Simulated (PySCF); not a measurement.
Electronic structure of Rn⁺ (radon, charge +1) at the M06-2X level

Configuration: [Xe] 4f14 5d10 6s2 6p5, 2P determinant. Calculation: PySCF 2.14, in def2-SVP with the def2 core potential (60 electrons); a scalar-relativistic core potential.

| Quantity | Value |
| --- | --- |
| Total energy | -288.1665 hartree |
| One-electron energy | -491.2826 hartree |
| Hartree (Coulomb) energy | 223.4033 hartree |
| Exchange-correlation energy | -20.2873 hartree |
| ⟨S²⟩ | 0.7544 |
| ⟨L²⟩ | 2.020 |
| Sum of ⟨r⟩ | 33.16 bohr |
| Sum of ⟨r²⟩ | 57.98 bohr² |
| Traceless quadrupole moment −½Σ⟨3z² − r²⟩ along its main axis | 2.30 e·bohr² |
| Time after the integrals | 2.4 s of wall time on 1 thread of Neoverse-V1 (shared host) |

```csv
shell,electrons,mean orbital energy (hartree),spread (hartree),"rms radius, mean of both spins (bohr)"
5s α,1,-8.09455,0,0.827
5s β,1,-8.09086,0,0.827
5p α,3,-5.43632,0.02504,0.935
5p β,3,-5.43184,0.01554,0.935
5d α,5,-2.24537,0.03068,1.16
5d β,5,-2.23633,0.01429,1.16
6s α,1,-1.33121,0,1.95
6s β,1,-1.26157,0,1.95
6p α,3,-0.70264,0.04157,2.47
6p β,2,-0.66850,0,2.47
```

Energies and moments cover only the electrons outside the core potential. Spin-orbit coupling, absent here, splits the open shell strongly.
